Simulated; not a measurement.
C2H7OPSi (`C=C(O)[SiH2]P`). The species carries charge 0 and has multiplicity 1.

```xyz
12

C    -0.980   -1.619   -0.154
C     0.055   -0.783   -0.239
O     1.345   -1.135    0.012
Si   -0.145    1.027   -0.700
P     0.529    2.449    0.911
H    -0.860   -2.664    0.126
H    -1.982   -1.275   -0.368
H     1.384   -2.069    0.251
H     0.658    1.325   -1.915
H    -1.585    1.258   -0.981
H    -0.161    1.746    1.936
H     1.743    1.742    1.122
```

Task: List the harmonic frequencies (cm⁻¹, unscaled) at PBE0-D4/def2-TZVP. (An estimate is asked.)

Result: Computed: 57, 109, 140, 247, 367, 404, 432, 462, 481, 628, 652, 689, 740, 799, 840, 855, 919, 988, 1091, 1160, 1355, 1430, 1676, 2222, 2235, 2405, 2416, 3136, 3253, 3800.

Task: Is this a minimum?

Result: Yes, all 30 modes are real.

Task: Give the ideal-gas thermochemistry at 298.15 K and 1 bar (rigid rotor, harmonic oscillator; point group C1, symmetry number 1).

Result: Zero-point energy 215.3 kJ/mol; H(298) − E = 238.2 kJ/mol; entropy 362.2 J/(mol·K), of which translation 167.0, rotation 115.5, vibration 79.6; G(298) − E = 130.2 kJ/mol. Modes under 100 cm⁻¹ are hindered rotations or soft bends, so the harmonic entropy is rough.

Wall times of runs on this molecule (12 atoms): PBE0-D4/def2-TZVP relaxation, 54 s; PBE0-D4/def2-TZVP vibrational analysis, 3.7 min. They ran on 4 threads of Arm Neoverse V1. The hosts were shared with other jobs. The program was a development build.
